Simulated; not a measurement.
Values are calculated unless marked as measured or tabulated.
All-electron atom: Pa74+ in [Ne] 3s2 3p5. Level of theory: Dirac Kohn-Sham, Slater X-alpha with alpha = 0.742, spin-unpolarised, spherical densities, finite nucleus; open shells fill j = l - 1/2 first; Fermi nuclear charge, rms radius 5.6995 fm (a radial shooting solver on a logarithmic mesh with Libxc functionals). Some entries of the table are withheld. Estimate them.

orbital,occ.,eigenvalue (hartree),<r^2> (bohr^2)
1s1/2,2,-4381.303,(1)
2s1/2,2,(2),0.003914
2p1/2,2,-979.9104,(3)
2p3/2,4,-844.1624,(4)
3s1/2,2,(5),0.02274
3p1/2,2,-388.2386,(6)
3p3/2,3,-351.9323,(7)

Answer. 
(1) 1s1/2 <r^2> (bohr^2): 0.0002702
(2) 2s1/2 eigenvalue (hartree): -1003.985
(3) 2p1/2 <r^2> (bohr^2): 0.002694
(4) 2p3/2 <r^2> (bohr^2): 0.003808
(5) 3s1/2 eigenvalue (hartree): -397.3455
(6) 3p1/2 <r^2> (bohr^2): 0.02009
(7) 3p3/2 <r^2> (bohr^2): 0.02472

Timing: the calculation behind this needed 0.05 s of wall time on one thread (processor not recorded).
